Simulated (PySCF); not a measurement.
Can point charges reproduce the dipole moment of `C(CPC(C)(C)C)C`?

Coordinates (GFN2-xTB, Å) and charges (e) from the PBE0/pcSseg-1 density (PySCF):

```json
{"atom": "C1", "x": "3.766", "y": "0.163", "z": "0.629", "Mulliken": "-0.2550", "IAO": "-0.4149", "Hirshfeld": "-0.1169", "ESP-fitted": "-0.5479"}
{"atom": "C2", "x": "2.654", "y": "0.098", "z": "-0.411", "Mulliken": "-0.2713", "IAO": "-0.2430", "Hirshfeld": "-0.0681", "ESP-fitted": "+0.2524"}
{"atom": "C3", "x": "1.284", "y": "-0.076", "z": "0.240", "Mulliken": "-0.4895", "IAO": "-0.4272", "Hirshfeld": "-0.1130", "ESP-fitted": "+0.0344"}
{"atom": "P4", "x": "-0.022", "y": "-0.226", "z": "-1.079", "Mulliken": "+0.3233", "IAO": "+0.3050", "Hirshfeld": "+0.1088", "ESP-fitted": "-0.5416"}
{"atom": "C5", "x": "-1.632", "y": "-0.129", "z": "-0.088", "Mulliken": "-0.7600", "IAO": "-0.0974", "Hirshfeld": "-0.0101", "ESP-fitted": "+0.6648"}
{"atom": "C6", "x": "-1.796", "y": "-1.430", "z": "0.696", "Mulliken": "-0.1622", "IAO": "-0.4163", "Hirshfeld": "-0.1231", "ESP-fitted": "-0.3793"}
{"atom": "C7", "x": "-2.742", "y": "-0.021", "z": "-1.137", "Mulliken": "-0.1580", "IAO": "-0.4162", "Hirshfeld": "-0.1233", "ESP-fitted": "-0.5333"}
{"atom": "C8", "x": "-1.704", "y": "1.071", "z": "0.853", "Mulliken": "-0.1507", "IAO": "-0.4143", "Hirshfeld": "-0.1221", "ESP-fitted": "-0.4243"}
{"atom": "H9", "x": "3.790", "y": "-0.751", "z": "1.219", "Mulliken": "+0.1078", "IAO": "+0.1360", "Hirshfeld": "+0.0387", "ESP-fitted": "+0.1157"}
{"atom": "H10", "x": "4.733", "y": "0.286", "z": "0.148", "Mulliken": "+0.1157", "IAO": "+0.1412", "Hirshfeld": "+0.0409", "ESP-fitted": "+0.1340"}
{"atom": "H11", "x": "3.610", "y": "1.002", "z": "1.304", "Mulliken": "+0.1066", "IAO": "+0.1356", "Hirshfeld": "+0.0380", "ESP-fitted": "+0.1264"}
{"atom": "H12", "x": "2.657", "y": "1.013", "z": "-1.008", "Mulliken": "+0.1217", "IAO": "+0.1298", "Hirshfeld": "+0.0347", "ESP-fitted": "-0.0052"}
{"atom": "H13", "x": "2.838", "y": "-0.738", "z": "-1.091", "Mulliken": "+0.1283", "IAO": "+0.1353", "Hirshfeld": "+0.0332", "ESP-fitted": "+0.0002"}
{"atom": "H14", "x": "1.077", "y": "0.764", "z": "0.907", "Mulliken": "+0.1452", "IAO": "+0.1302", "Hirshfeld": "+0.0344", "ESP-fitted": "+0.0065"}
{"atom": "H15", "x": "1.273", "y": "-0.999", "z": "0.828", "Mulliken": "+0.1469", "IAO": "+0.1364", "Hirshfeld": "+0.0362", "ESP-fitted": "+0.0691"}
{"atom": "H16", "x": "-0.016", "y": "1.138", "z": "-1.413", "Mulliken": "+0.0241", "IAO": "-0.0453", "Hirshfeld": "-0.0229", "ESP-fitted": "+0.1233"}
{"atom": "H17", "x": "-2.777", "y": "-1.466", "z": "1.170", "Mulliken": "+0.1115", "IAO": "+0.1360", "Hirshfeld": "+0.0395", "ESP-fitted": "+0.0758"}
{"atom": "H18", "x": "-1.704", "y": "-2.287", "z": "0.031", "Mulliken": "+0.1194", "IAO": "+0.1399", "Hirshfeld": "+0.0358", "ESP-fitted": "+0.1085"}
{"atom": "H19", "x": "-1.040", "y": "-1.515", "z": "1.474", "Mulliken": "+0.1146", "IAO": "+0.1333", "Hirshfeld": "+0.0365", "ESP-fitted": "+0.0745"}
{"atom": "H20", "x": "-2.702", "y": "-0.865", "z": "-1.824", "Mulliken": "+0.1219", "IAO": "+0.1414", "Hirshfeld": "+0.0353", "ESP-fitted": "+0.1313"}
{"atom": "H21", "x": "-3.721", "y": "-0.014", "z": "-0.658", "Mulliken": "+0.1106", "IAO": "+0.1344", "Hirshfeld": "+0.0390", "ESP-fitted": "+0.1120"}
{"atom": "H22", "x": "-2.635", "y": "0.895", "z": "-1.716", "Mulliken": "+0.1132", "IAO": "+0.1358", "Hirshfeld": "+0.0368", "ESP-fitted": "+0.1400"}
{"atom": "H23", "x": "-0.997", "y": "0.977", "z": "1.673", "Mulliken": "+0.1166", "IAO": "+0.1336", "Hirshfeld": "+0.0367", "ESP-fitted": "+0.0871"}
{"atom": "H24", "x": "-1.500", "y": "1.997", "z": "0.318", "Mulliken": "+0.1115", "IAO": "+0.1357", "Hirshfeld": "+0.0360", "ESP-fitted": "+0.0821"}
{"atom": "H25", "x": "-2.704", "y": "1.139", "z": "1.281", "Mulliken": "+0.1080", "IAO": "+0.1349", "Hirshfeld": "+0.0378", "ESP-fitted": "+0.0935"}
```

**Question.** What dipole does each set of charges give (1 e·Å = 4.803 D), and what does the density give?

**Answer.** The full density gives (-0.10, 0.56, 1.14) D, 1.28 D in size; dipole vectors point from the negative to the positive end.

```json
{"scheme": "Mulliken", "μx": "0.15", "μy": "-0.04", "μz": "-0.40", "size (D)": "0.43", "share of the full size (%)": "34", "angle to the full dipole (°)": "155"}
{"scheme": "IAO", "μx": "0.06", "μy": "-0.51", "μz": "-0.74", "size (D)": "0.90", "share of the full size (%)": "70", "angle to the full dipole (°)": "172"}
{"scheme": "Hirshfeld", "μx": "0.11", "μy": "-0.19", "μz": "-0.21", "size (D)": "0.31", "share of the full size (%)": "24", "angle to the full dipole (°)": "157"}
{"scheme": "ESP-fitted", "μx": "-0.11", "μy": "0.54", "μz": "1.08", "size (D)": "1.21", "share of the full size (%)": "95", "angle to the full dipole (°)": "1"}
```

**Question.** Which set comes closest?

**Answer.** Length of the difference vector: ESP-fitted 0.06 D, Hirshfeld 1.56 D, Mulliken 1.67 D, IAO 2.17 D. Closest: ESP-fitted. 

**Question.** What is left for the Hirshfeld atoms' own dipoles?

**Answer.** The shares of the density sum to the whole, so what Σ q r misses lies in dipoles about the nuclei. The atomic dipoles sum to (-0.10, 0.56, 1.14) − (0.11, -0.19, -0.21) = (-0.21, 0.75, 1.35) D, 1.56 D in size.

**Question.** With the origin at the mean of the coordinates, (0.000, 0.001, 0.094) Å, which are the largest single terms, by size, of the ESP-fitted dipole along the direction of the full one?

**Answer.** P4 +2.99, C8 -2.62, C7 +2.29, H20 -1.19, H23 +0.80 D; all 25 atoms together +1.21 D. The single terms depend on the origin, their sum doesn't.

**Question.** Give the size of the full dipole in other units.

**Answer.** 1.28 D = 0.502 au = 0.266 e·Å = 4.25 × 10⁻³⁰ C·m.

The structure is a single GFN2-xTB conformer in the gas phase; no vibrational or solvent corrections.

The values belong to the conformer `[CH3:1][CH2:2][CH2:3][PH:4][C:5]([CH3:6])([CH3:7])[CH3:8]`: C1–C2–C3–P4 -177°, C2–C3–P4–C5 -171°, C3–P4–C5–C6 -72°.

The PBE0/pcSseg-1 NMR shielding run behind this (25 atoms in its input) took 80 s (wall time) on one thread of Arm Neoverse N1, with a peak memory of 1.1 GiB. The host was shared with other jobs.
